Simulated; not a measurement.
Results of a calculation; reference values are marked as such.
Task: These are the eigenvalues of the occupied orbitals of an atom or ion with whole-number occupations (eV). Code: a radial shooting solver on a logarithmic mesh with Libxc functionals. Model: scalar-relativistic Kohn-Sham, SCAN, spin-polarised, spherical densities, finite nucleus; meta-GGA in the generalised Kohn-Sham scheme; Fermi nuclear charge, rms radius of each element as measured or else 0.836 A^(1/3) + 0.57 fm.

orbital  eigenvalue
1s up     -101597.5
1s down   -101597.5
2s up     -18761.02
2s down   -18760.77
2p up     -15887.31
2p down   -15887.05
3s up     -4771.147
3s down   -4771.022
3p up     -3957.270
3p down   -3957.112
3d up     -3186.943
3d down   -3186.679
4s up     -1290.162
4s down   -1289.706
4p up     -1022.425
4p down   -1022.025
4d up     -730.8274
4d down   -730.3587
4f up     -415.5215
4f down   -414.9792
5s up     -390.5472
5s down   -388.0110
5p up     -309.8834
5p down   -307.0541
5d up     -217.4036
5d down   -214.6003

Which element is it, and in what charge state? The configuration may be excited. Open shells, if any, are filled with parallel spins first.

Result: Z = 87, francium, charge +11: Fr11+ in [Xe] 4f14 5d8. The list shows which subshells hold electrons but not how many an open one holds; the 1s level, -3733.6 hartree, gives Z - s = 86.4 by -(Z - s)^2/2, which with screening and relativity narrows Z to a few neighbours, and the depths of the outer levels then fix element, charge and occupations together.

Time and hardware: the run behind this took 0.26 s of wall time on one thread (processor not recorded).
